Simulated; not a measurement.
Task: Ionisation of neutral uranium, [Rn] 5f3 6d1 7s2, to [Rn] 5f3 7s2 as the strength of local exchange is varied. All-electron calculation, scalar-relativistic Kohn-Sham, Slater X-alpha exchange (alpha = 2/3 is LDA exchange), no correlation, spin-polarised, spherical densities, finite nucleus; open shells are filled with parallel spins first (spin-orbit coupling, left out, can overturn this in heavy ions); Fermi nuclear charge, rms radius 5.8571 fm. Program: a radial shooting solver on a logarithmic mesh with Libxc functionals.

| alpha | E(U) (hartree) | exchange (hartree) | IE (eV) | -e of the level emptied (eV) | <r> of it (bohr) |
|---|---|---|---|---|---|
| 0.58 | -27879.1695 | -388.9798 | 4.297 | 1.476 (6d) | 3.424 |
| 0.667 | -27938.0438 | -448.2976 | 4.965 | 2.024 (6d) | 3.258 |
| 0.75 | -27994.3303 | -505.1209 | 5.646 | 2.603 (6d) | 3.124 |
| 0.842 | -28056.8555 | -568.3711 | 6.449 | 3.301 (6d) | 2.996 |
| 0.896 | -28093.6213 | -605.6259 | 6.942 | 3.738 (6d) | 2.929 |
| 0.962 | -28138.6235 | -651.2898 | 7.566 | 4.296 (6d) | 2.854 |
| 1.002 | -28165.9331 | -679.0346 | 7.956 | 4.648 (6d) | 2.811 |
| ? | -28083.4036 | -595.2677 | 6.804 | 3.615 (6d) | 2.947 |

Which alpha was used in the last row?

Result: alpha = 0.881. NIST Atomic Spectra Database: 6.194 eV (measured). The Delta-SCF value meets it near alpha = 0.81. Open shells are spherical and high-spin; term and fine-structure splittings are not resolved. Spin-orbit splitting is averaged out at the scalar-relativistic level.

Timing: 16 timed runs behind this took 0.27 to 0.35 s of wall time each (median 0.29 s), on one thread (processor not recorded).
